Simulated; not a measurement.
Values are calculated unless marked as measured or tabulated.
Task: The mean radii <r> (bohr) of the occupied orbitals of an atom or ion are listed with their occupations. Code: a radial shooting solver on a logarithmic mesh with Libxc functionals. Model: scalar-relativistic Kohn-Sham, r2SCAN, spin-polarised, spherical densities, finite nucleus; meta-GGA in the generalised Kohn-Sham scheme; Fermi nuclear charge, rms radius of each element as measured or else 0.836 A^(1/3) + 0.57 fm.

orbital  occ.      <r>
1s down     1  0.01366
1s up       1  0.01366
2s down     1  0.05732
2s up       1  0.05732
2p down     3  0.05340
2p up       3  0.05340
3s up       1   0.1478
3s down     1   0.1478
3p up       3   0.1520
3p down     3   0.1520
3d up       5   0.1384
3d down     5   0.1384
4s up       1   0.3201
4s down     1   0.3202
4p up       3   0.3445
4p down     3   0.3446
4d up       5   0.3578
4d down     5   0.3578
4f up       7   0.3548
4f down     7   0.3547
5s up       1   0.6698
5s down     1   0.6685
5p up       3   0.7531
5p down     3   0.7512
5d up       5   0.8851
5d down     5   0.8827
6s up       1    1.472
6s down     1    1.485
6p up       3    1.797
6p down     3    1.821
5f up       3    1.439
7s up       1    3.693
7s down     1    3.797

Name the element and its charge. Open shells, if any, are filled with parallel spins first.

Result: Z = 92, uranium, charge +1: U+ in [Rn] 5f3 7s2. The 1s radius gives Z: for a bare nucleus <r> = (2 gamma + 1)/(2Z) with gamma = sqrt(1 - (Z/c)^2), 0.01349 bohr for Z = 92, and screening makes it slightly larger (0.01366 here). The occupations add up to 91, and the charge is Z minus that.

Timing: the run behind this needed 0.37 s on one thread (processor not recorded).
